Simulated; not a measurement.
Molecular dynamics of Cl3GeHO

Input file:

```yaml
crystal:
  periodic: [false, false, false]
  atoms:
    - { symbol: Ge, position_ang: [-0.018799, -0.032419, -0.01932] }
    - { symbol: O, position_ang: [0.038702, -0.088361, 1.751312] }
    - { symbol: H, position_ang: [-0.863469, -0.131707, 2.126112] }
    - { symbol: Cl, position_ang: [2.023172, 0.009202, -0.660773] }
    - { symbol: Cl, position_ang: [-1.059892, 1.725074, -0.715154] }
    - { symbol: Cl, position_ang: [-1.026914, -1.763189, -0.822978] }
basis:
  gaussian: { orbitals: def2-SVP }
hamiltonian:
  xc: pbe
md:
  timestep: 0.5
  n_steps: 300
  ensemble: nve
  temperature: 700.0
  initial_velocities: maxwell_boltzmann
  seed: 898341
  masses: [{ species: H, mass: 3.016 }]
```

Run as:

```bash
$ dft run input.yaml --threads 2 --pin off --max-ram 3072MiB --backend cpu --events-out ev --progress --plain --runs-dir out
```

It starts from a relaxed structure.

Output, in part (step lines, the closing report, with atoms numbered from 0):

```
md step     0: t =     0.00 fs  T =   700.0 K  F+E_penalty+E_count = -96107.14060045 eV  E_kin = 0.361928 eV  conserved = -96106.77867245 eV  (26 SCF iters)
md step     1: t =     0.50 fs  T =   699.0 K  F+E_penalty+E_count = -96107.14010866 eV  E_kin = 0.361436 eV  conserved = -96106.77867292 eV  (26 SCF iters)
md step     2: t =     1.00 fs  T =   696.3 K  F+E_penalty+E_count = -96107.13866214 eV  E_kin = 0.359991 eV  conserved = -96106.77867067 eV  (26 SCF iters)
md step     3: t =     1.50 fs  T =   691.7 K  F+E_penalty+E_count = -96107.13630324 eV  E_kin = 0.357637 eV  conserved = -96106.77866610 eV  (26 SCF iters)
md step     4: t =     2.00 fs  T =   685.5 K  F+E_penalty+E_count = -96107.13311010 eV  E_kin = 0.354450 eV  conserved = -96106.77866005 eV  (26 SCF iters)
md step     5: t =     2.50 fs  T =   678.0 K  F+E_penalty+E_count = -96107.12918489 eV  E_kin = 0.350532 eV  conserved = -96106.77865326 eV  (26 SCF iters)
md step     6: t =     3.00 fs  T =   669.2 K  F+E_penalty+E_count = -96107.12464033 eV  E_kin = 0.345994 eV  conserved = -96106.77864666 eV  (26 SCF iters)
md step     7: t =     3.50 fs  T =   659.4 K  F+E_penalty+E_count = -96107.11958515 eV  E_kin = 0.340944 eV  conserved = -96106.77864103 eV  (26 SCF iters)
[... lines left out ...]
md step   297: t =   148.50 fs  T =   392.2 K  F+E_penalty+E_count = -96106.98140795 eV  E_kin = 0.202779 eV  conserved = -96106.77862861 eV  (26 SCF iters)
md step   298: t =   149.00 fs  T =   403.4 K  F+E_penalty+E_count = -96106.98721870 eV  E_kin = 0.208587 eV  conserved = -96106.77863130 eV  (26 SCF iters)
md step   299: t =   149.50 fs  T =   414.1 K  F+E_penalty+E_count = -96106.99273455 eV  E_kin = 0.214103 eV  conserved = -96106.77863173 eV  (26 SCF iters)
md step   300: t =   150.00 fs  T =   424.2 K  F+E_penalty+E_count = -96106.99796044 eV  E_kin = 0.219330 eV  conserved = -96106.77863047 eV  (28 SCF iters)
Total energy: -96106.99798898 eV, -3531.8670324320 hartree
Atom 0 at    -0.076169    -0.006943     0.039892 Å, force     0.079700    -1.389977     0.294909 eV/Å
Atom 1 at    -0.085757     0.009042     1.836792 Å, force    -0.000757    -0.202408    -0.464067 eV/Å
Atom 2 at     0.556116    -0.656901     2.181935 Å, force    -0.259491     0.249940    -0.214325 eV/Å
Atom 3 at     1.928521    -0.013915    -0.677889 Å, force     0.674514    -0.087776    -0.057936 eV/Å
Atom 4 at    -0.935737     1.713147    -0.773312 Å, force    -0.665247     0.860354    -0.102328 eV/Å
Atom 5 at    -1.003484    -1.779618    -0.912344 Å, force     0.171282     0.569867     0.543747 eV/Å
Dipole moment:     0.142795    -0.105708     0.246817 e Å
```

The steps, from the saved trajectory:

| time (fs) | T (K) | potential energy less start (eV) | conserved less start (meV/atom) |
| --- | --- | --- | --- |
| 0 | 700 | 0.000 | 0.00 |
| 5 | 626 | 0.038 | 0.01 |
| 10 | 469 | 0.119 | 0.01 |
| 15 | 324 | 0.195 | 0.01 |
| 20 | 265 | 0.225 | 0.02 |
| 25 | 297 | 0.208 | 0.01 |
| 30 | 353 | 0.179 | 0.01 |
| 35 | 378 | 0.166 | 0.01 |
| 40 | 369 | 0.171 | 0.01 |
| 45 | 319 | 0.197 | 0.01 |
| 50 | 233 | 0.242 | 0.01 |
| 55 | 161 | 0.279 | 0.01 |
| 60 | 148 | 0.285 | 0.01 |
| 65 | 220 | 0.248 | 0.01 |
| 70 | 365 | 0.173 | 0.01 |
| 75 | 505 | 0.101 | 0.00 |
| 80 | 569 | 0.068 | 0.01 |
| 85 | 544 | 0.081 | 0.01 |
| 90 | 439 | 0.135 | 0.01 |
| 95 | 330 | 0.192 | 0.02 |
| 100 | 312 | 0.201 | 0.02 |
| 105 | 394 | 0.159 | 0.01 |
| 110 | 502 | 0.103 | 0.01 |
| 115 | 558 | 0.074 | 0.01 |
| 120 | 515 | 0.096 | 0.00 |
| 125 | 396 | 0.157 | 0.01 |
| 130 | 275 | 0.220 | 0.02 |
| 135 | 212 | 0.253 | 0.01 |
| 140 | 224 | 0.246 | 0.01 |
| 145 | 309 | 0.202 | 0.01 |
| 150 | 424 | 0.143 | 0.01 |

All steps were run. The conserved energy stayed within 0.018 meV per atom of its start (net change 0.007 meV per atom), so the integration is sound. Over the second half the temperature averaged 0.58 of the 700 K drawn at the start: a run that starts near a minimum puts about half its kinetic energy into the potential. A run of 0.15 ps of so small a system gives no equilibrium averages.

The same pairs are bonded in the first frame and the last. Pairs count as bonded within 1.25 times the sum of covalent radii (0.12 Å more for H–H).

Last frame:

```xyz
6
Properties=species:S:1:pos:R:3
Ge -0.076 -0.007 0.040
O -0.086 0.009 1.837
H 0.556 -0.657 2.182
Cl 1.929 -0.014 -0.678
Cl -0.936 1.713 -0.773
Cl -1.004 -1.780 -0.912
```

The run took 9.7 min on 2 threads of Arm Neoverse V1, on a shared host, peak memory 0.15 GiB.
